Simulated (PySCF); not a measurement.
Orbital gap (eV) of eight silicon and germanium compounds: PBE beside B3LYP, computed with PySCF for isolated molecules in the bases named; differences from unrounded values. The eight are the first of their class met in an unordered collection, after screening for sound electronic states; none was chosen by its value. Each molecule has one DFT geometry for both levels.

| molecule | basis | B3LYP | PBE | difference |
|---|---|---|---|---|
| C2H4FNOSi, SMILES O=C=N[SiH2]CF | def2-TZVP | 8.18 | 6.34 | -1.83 |
| BClH5NO2Si, SMILES OB(O)N[SiH2]Cl | def2-TZVP | 7.22 | 5.57 | -1.65 |
| C3H5ClOSi, SMILES Cl[Si@@H]1C=COC1 | def2-TZVP | 6.24 | [?] | [?] |
| CH7FOSi3, SMILES F[SiH2][C@H]1O[SiH2][SiH2]1 | def2-TZVP | 6.40 | 4.63 | -1.77 |
| C3H5NOSi, SMILES C=C[SiH2]OC#N | def2-TZVP | 6.73 | 4.76 | -1.96 |
| C₂H₉NSi, SMILES CN(C)[SiH3] | def2-TZVP | 6.48 | [?] | [?] |
| C₄H₅FSi, SMILES C#C/C=C\[SiH2]F | def2-TZVP | 5.50 | [?] | [?] |
| C₂H₉ClSi₃, SMILES C1C[SiH2][Si@H]1[SiH2]Cl | def2-TZVP | 6.23 | 4.71 | -1.52 |

**Question.** Complete the blanks. (The exact figures need the calculation; the answer reports its results.)

**Answer.** 
- C₂H₉NSi, SMILES CN(C)[SiH3], PBE: 4.77
- C₂H₉NSi, SMILES CN(C)[SiH3], difference: -1.71
- C₄H₅FSi, SMILES C#C/C=C\[SiH2]F, PBE: 3.97
- C₄H₅FSi, SMILES C#C/C=C\[SiH2]F, difference: -1.53
- C3H5ClOSi, SMILES Cl[Si@@H]1C=COC1, PBE: 4.56
- C3H5ClOSi, SMILES Cl[Si@@H]1C=COC1, difference: -1.68

PBE lies below B3LYP in 8 and above it in 0 of the eight; the mean signed difference is -1.71 and the largest -1.96 eV.
